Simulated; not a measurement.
Reactions of C4H8BF (`BCC=C(C)F`).

Calculated with an electronic-structure code (gas phase, PBE0-D4/def2-TZVP geometries, no zero-point term in ΔE). CCSD(T)/CBS adds triple-zeta CCSD(T) − MP2 to the extrapolated MP2 energy (def2 sets, frozen cores). This one scheme is used for every species. Double bonds are as drawn, so ΔE can hold a change between cis and trans. DFT in def2-TZVPP. def2 core potentials past Kr. For Ge, Sb outer-core shells are correlated without core-valence functions, which leaves a few kJ/mol of doubt a bond. Scalar relativity is left out up to krypton. Each species was taken in one conformer, which may not be the lowest.

| reaction | MP2/CBS(def2) (eV) | PBE-D4 (eV) | CCSD(T)/CBS(def2) (eV) |
| --- | --- | --- | --- |
| `BC/C=C(/C)F` + `O[SiH2][AlH2]` → `BCO[SiH2][AlH2]` + `C=C(C)F` | 0.93 | 0.83 | 0.77 |
| `BC/C=C(/C)F` + `C[NH][ZnH]` → `B[N](C)[ZnH]` + `C/C=C(/C)F` | -1.55 | -1.51 | -1.63 |
| `BC/C=C(/C)F` + `[NH2][GeH3]` → `B[NH][GeH3]` + `C/C=C(/C)F` | -1.39 | -1.34 | -1.47 |
| `BC/C=C(/C)F` + `N=C(N)F` → `BNC(=N)F` + `C/C=C(/C)F` | -1.13 | -1.06 | -1.23 |
| `BC/C=C(/C)F` + `CBS` → `BSBC` + `C/C=C(/C)F` | -0.64 | -0.55 | -0.69 |
| `BC/C=C(/C)F` + `[CH3][SbH2]` → `[BH2][SbH][CH3]` + `C/C=C(/C)F` | 0.03 | 0.12 | -0.03 |
| `BC/C=C(/C)F` + `OBF` → `BOBF` + `C/C=C(/C)F` | -1.03 | -0.90 | -1.12 |
| `BC/C=C(/C)F` + `BNC` → `BCN(B)C` + `C=C(C)F` | 0.53 | 0.57 | 0.43 |

Largest T1 diagnostic: 0.016, for `B[N](C)[ZnH]`.

Wall-clock times of runs on species here (5 to 14 atoms): PBE-D4/def2-TZVPP single point (19 runs), 0.9 to 3.6 s each; PBE0-D4/def2-TZVP vibrational analysis (15 runs), 28 s to 2.4 min each. They ran on 2 to 4 threads of various AMD EPYC, Arm Neoverse and Intel Xeon processors (where recorded). Some hosts were shared, so the times are rough. The program was a development build.
